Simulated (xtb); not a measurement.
C6H8, SMILES C1=CCCC=C1. All values are semi-empirical tight-binding results from xtb (GFN2-xTB unless named), good for trends rather than for accurate numbers. Geometry optimised at GFN2-xTB. The values are those of a single conformer.

```json
{
  "point_group_as_xtb_finds_it": "C2",
  "orbital_gap": "3.44 eV",
  "dipole_moment": "0.56 D",
  "zero_point_energy": "75.0 kcal/mol",
  "G − E(el) at 298.15 K (modified RRHO)": "57.6 kcal/mol",
  "static polarisability (D4 model)": "68.5 bohr³",
  "solvation energy, GFN2-xTB/ALPB(water)": "-0.5 kcal/mol",
  "solvation energy, GFN2-xTB/ALPB(octanol)": "-3.5 kcal/mol"
}
```

Question: Give the IR lines (harmonic; lines under 4 % of the strongest left out, lines within 3 cm⁻¹ merged). (The exact figures need the calculation; the answer reports its results.)

Answer: ν (cm⁻¹): 691 (m), 1373 (w), 1648 (w), 2910 (s), 2981 (m), 2986 (s), 3067 (m), 3080 (vs), 3088 (s) (against the strongest line: vs over 80 %, s over 45 %, m over 15 %, w over 4 %, vw less)
